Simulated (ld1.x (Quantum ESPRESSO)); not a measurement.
Scattering properties, ultrasoft potential for bromine

- Element: Br (Z = 35)
- Generator: ld1.x (Quantum ESPRESSO) 7.5
- Type: ultrasoft
- Functional: PBE
- Relativity: scalar-relativistic
- Frozen core: [Ar]
- Valence charge: 17
- Reference configuration: 3d10 4s1.5 4p5.5
- Partial waves: 4s (bound): rcut 1.55, rcutus 1.65 bohr; 4s channel at -0.95 Ry: rcut 1.55, rcutus 1.65 bohr; 4p (bound): rcut 1.15, rcutus 1.50 bohr; 4p channel at 3.05 Ry: rcut 1.15, rcutus 1.50 bohr; 3d (bound): rcut 0.90, rcutus 1.10 bohr; 3d channel at -3.85 Ry: rcut 0.90, rcutus 1.10 bohr
- Local potential: all-electron potential smoothed inside 1.60 bohr (lloc = -1)
- Core correction: none
- Augmentation charge: PSQ, radius 0.70 bohr

The phase is arctan(r·u′/u) with u = r·R(r), unwrapped; energies in Ry, scanned from -7 to 5 Ry. A pole is an energy at which the radial function vanishes at the test radius. The pseudo phase is shifted by a multiple of π to meet the all-electron one at the reference energy, and phase errors are pseudo minus all-electron; the curves can meet again beyond the range given. Levels narrower than the energy grid can be missing from the lists of poles.

Question: For each channel, where are the poles, and over which energies does the pseudopotential scatter like the atom?

Answer:

| channel | radius (bohr) | reference energy (Ry) | poles, all-electron | poles, pseudo | unbroken range about the reference energy with phases within 0.05 rad | phase error 1 Ry above the reference energy (rad) |
| --- | --- | --- | --- | --- | --- | --- |
| s | 1.80 | -1.51 | 1.49 | 1.48 | the whole range | -0.000 |
| p | 1.80 | -0.60 | 3.35 | 3.35 | the whole range | -0.000 |
| d | 1.80 | -4.96 | -4.90 | -4.90 | the whole range | +0.000 |

Phases in the s channel:

```json
{"E (Ry)": "-7.00", "all-electron": "1.304", "pseudo": "1.303"}
{"E (Ry)": "-6.74", "all-electron": "1.295", "pseudo": "1.295"}
{"E (Ry)": "-6.48", "all-electron": "1.285", "pseudo": "1.285"}
{"E (Ry)": "-6.22", "all-electron": "1.274", "pseudo": "1.274"}
{"E (Ry)": "-5.96", "all-electron": "1.263", "pseudo": "1.262"}
{"E (Ry)": "-5.70", "all-electron": "1.249", "pseudo": "1.249"}
{"E (Ry)": "-5.44", "all-electron": "1.234", "pseudo": "1.234"}
{"E (Ry)": "-5.18", "all-electron": "1.216", "pseudo": "1.216"}
{"E (Ry)": "-4.92", "all-electron": "1.196", "pseudo": "1.196"}
{"E (Ry)": "-4.66", "all-electron": "1.173", "pseudo": "1.172"}
{"E (Ry)": "-4.40", "all-electron": "1.144", "pseudo": "1.144"}
{"E (Ry)": "-4.14", "all-electron": "1.110", "pseudo": "1.109"}
{"E (Ry)": "-3.88", "all-electron": "1.067", "pseudo": "1.067"}
{"E (Ry)": "-3.62", "all-electron": "1.014", "pseudo": "1.013"}
{"E (Ry)": "-3.36", "all-electron": "0.943", "pseudo": "0.943"}
{"E (Ry)": "-3.10", "all-electron": "0.849", "pseudo": "0.848"}
{"E (Ry)": "-2.84", "all-electron": "0.717", "pseudo": "0.717"}
{"E (Ry)": "-2.58", "all-electron": "0.528", "pseudo": "0.528"}
{"E (Ry)": "-2.32", "all-electron": "0.260", "pseudo": "0.260"}
{"E (Ry)": "-2.06", "all-electron": "-0.086", "pseudo": "-0.086"}
{"E (Ry)": "-1.80", "all-electron": "-0.449", "pseudo": "-0.449"}
{"E (Ry)": "-1.54", "all-electron": "-0.750", "pseudo": "-0.750"}
{"E (Ry)": "-1.28", "all-electron": "-0.967", "pseudo": "-0.967"}
{"E (Ry)": "-1.02", "all-electron": "-1.119", "pseudo": "-1.119"}
{"E (Ry)": "-0.76", "all-electron": "-1.227", "pseudo": "-1.227"}
{"E (Ry)": "-0.50", "all-electron": "-1.306", "pseudo": "-1.306"}
{"E (Ry)": "-0.24", "all-electron": "-1.367", "pseudo": "-1.367"}
{"E (Ry)": "0.02", "all-electron": "-1.415", "pseudo": "-1.415"}
{"E (Ry)": "0.28", "all-electron": "-1.453", "pseudo": "-1.454"}
{"E (Ry)": "0.54", "all-electron": "-1.486", "pseudo": "-1.486"}
{"E (Ry)": "0.80", "all-electron": "-1.513", "pseudo": "-1.514"}
{"E (Ry)": "1.06", "all-electron": "-1.537", "pseudo": "-1.538"}
{"E (Ry)": "1.32", "all-electron": "-1.558", "pseudo": "-1.559"}
{"E (Ry)": "1.58", "all-electron": "-1.577", "pseudo": "-1.578"}
{"E (Ry)": "1.84", "all-electron": "-1.595", "pseudo": "-1.595"}
{"E (Ry)": "2.10", "all-electron": "-1.611", "pseudo": "-1.612"}
{"E (Ry)": "2.36", "all-electron": "-1.626", "pseudo": "-1.627"}
{"E (Ry)": "2.62", "all-electron": "-1.640", "pseudo": "-1.642"}
{"E (Ry)": "2.88", "all-electron": "-1.654", "pseudo": "-1.656"}
{"E (Ry)": "3.14", "all-electron": "-1.668", "pseudo": "-1.671"}
{"E (Ry)": "3.40", "all-electron": "-1.681", "pseudo": "-1.685"}
{"E (Ry)": "3.66", "all-electron": "-1.695", "pseudo": "-1.699"}
{"E (Ry)": "3.92", "all-electron": "-1.709", "pseudo": "-1.714"}
{"E (Ry)": "4.18", "all-electron": "-1.723", "pseudo": "-1.730"}
{"E (Ry)": "4.44", "all-electron": "-1.738", "pseudo": "-1.747"}
{"E (Ry)": "4.70", "all-electron": "-1.754", "pseudo": "-1.765"}
{"E (Ry)": "4.96", "all-electron": "-1.770", "pseudo": "-1.785"}
```

The calculation behind this took 1.6 s of wall time on one thread (processor not recorded).
